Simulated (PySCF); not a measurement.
**A survey of ²⁹Si NMR shifts**

PySCF calculation with shieldings: GIAO PBE0/pcSseg-1 and structure optimised with GFN2-xTB; no solvent model, relativity neglected, fast rotation and ring inversion assumed for equivalent nuclei, one computed conformer.

Shieldings were converted by a linear fit to measured shifts: ²⁹Si (scatter 8.9 ppm rms, 25.8 ppm with the 6 outliers that the fit left out vs TMS, solution or neat liquid). Occasional misses reach two or three times the rms, and more in compound classes unlike the fitted ones.

Q: Give the ²⁹Si shifts of `C#C[SiH2]O[Si@@]1(C)CCN1`, `O=CO[C@@H]1C=C(F)[SiH2]O1`, `C#C[Si@](N)([SiH3])CCC=O`, `CC(=O)[Si@@H]1C=CCN[SiH2]1`, `C=C(F)C[SiH2]CN[SiH3]`.

A: 
```json
{"compound": "[CH:1]#[C:2][SiH2:3][O:4][Si@@:5]1([CH3:6])[CH2:7][CH2:8][NH:9]1", "environment": "Si5: silicon bonded to 2 C, N, O, in a 4-membered ring", "δ (ppm)": "-14.2"}
{"compound": "[CH:1]#[C:2][SiH2:3][O:4][Si@@:5]1([CH3:6])[CH2:7][CH2:8][NH:9]1", "environment": "Si3: silicon bonded to C, O, 2 H", "δ (ppm)": "-54.0"}
{"compound": "O=CO[C@@H]1C=C(F)[SiH2]O1", "environment": "silicon bonded to C, O, 2 H, in a 5-membered ring", "δ (ppm)": "-25.6"}
{"compound": "[CH:1]#[C:2][Si@:3]([NH2:4])([SiH3:5])[CH2:6][CH2:7][CH:8]=[O:9]", "environment": "Si3: silicon bonded to 2 C, N, Si", "δ (ppm)": "-28.9"}
{"compound": "[CH:1]#[C:2][Si@:3]([NH2:4])([SiH3:5])[CH2:6][CH2:7][CH:8]=[O:9]", "environment": "Si5: silicon bonded to Si, 3 H", "δ (ppm)": "-103.4"}
{"compound": "[CH3:1][C:2](=[O:3])[Si@@H:4]1[CH:5]=[CH:6][CH2:7][NH:8][SiH2:9]1", "environment": "Si9: silicon bonded to N, Si, 2 H, in a 6-membered ring", "δ (ppm)": "-51.5"}
{"compound": "[CH3:1][C:2](=[O:3])[Si@@H:4]1[CH:5]=[CH:6][CH2:7][NH:8][SiH2:9]1", "environment": "Si4: silicon bonded to 2 C, Si, H, in a 6-membered ring", "δ (ppm)": "-77.6"}
{"compound": "[CH2:1]=[C:2]([F:3])[CH2:4][SiH2:5][CH2:6][NH:7][SiH3:8]", "environment": "Si5: silicon bonded to 2 C, 2 H", "δ (ppm)": "-40.5"}
{"compound": "[CH2:1]=[C:2]([F:3])[CH2:4][SiH2:5][CH2:6][NH:7][SiH3:8]", "environment": "Si8: silicon bonded to N, 3 H", "δ (ppm)": "-50.5"}
```

Timing: 5 timed runs behind this (PBE0/pcSseg-1 NMR shielding; inputs of 14 to 20 atoms) took 42 to 92 s of wall time each (median 46 s), on one thread of various Arm Neoverse processors. The hosts were shared with other jobs, which can slow a run.
